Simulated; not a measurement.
Geometry (Å), basis def2-SVP:
```xyz
3

Zn    -0.87174    -0.03616     0.06870
Br     0.19900     1.69684    -1.36015
Br     0.54820    -1.66585     1.30127
```

Output of a run of the program:

```
Functional definition: PBE0
integrals: 0.04 GiB planned
904 factors; integrals over basis functions are off by at most 5.0e-4 eV
mean field: 0.96 GiB planned
mean field evaluation 1: about -188468.9046 eV, gradient 1.7e1 eV
mean field evaluation 2: about -188468.7109 eV, gradient 1.9e1 eV
mean field evaluation 4: about -188469.6457 eV, gradient 3.0e-1 eV
mean field evaluation 8: about -188469.6651 eV, gradient 3.6e-2 eV
mean field evaluation 16: about -188469.6651 eV, gradient 3.9e-5 eV
mean field -188469.66508789 eV, -6926.1324426528 hartree, gradient 3.5e-5 eV, S^2 0.752136; 0 other end points of the search recorded, 0 dependent functions left out
reference -188469.66512161 eV, -6926.1324438917 hartree; 51, 50 occupied and 44, 45 virtual orbitals, 904 factors
Total energy: -188469.66512161 eV, -6926.1324438917 hartree
```

**Question.** Write an input that produces this run.

**Answer.** This is not unique; one that fits is 
Input:
```yaml
crystal:
  periodic: [false, false, false]
  atoms:
    - {symbol: Zn, position_ang: [-0.87174467, -0.03615657, 0.06869628]}
    - {symbol: Br, position_ang: [0.19900499, 1.69683935, -1.36015227]}
    - {symbol: Br, position_ang: [0.54820473, -1.66584801, 1.30126975]}
basis:
  gaussian:
    orbitals: def2-SVP
hamiltonian:
  xc: {name: PBE0}
total_charge: -1
magnetization: {spin_polarized: true, initial_magnetization: 1}
```

The spin state was set by rule; other spins were not relaxed.
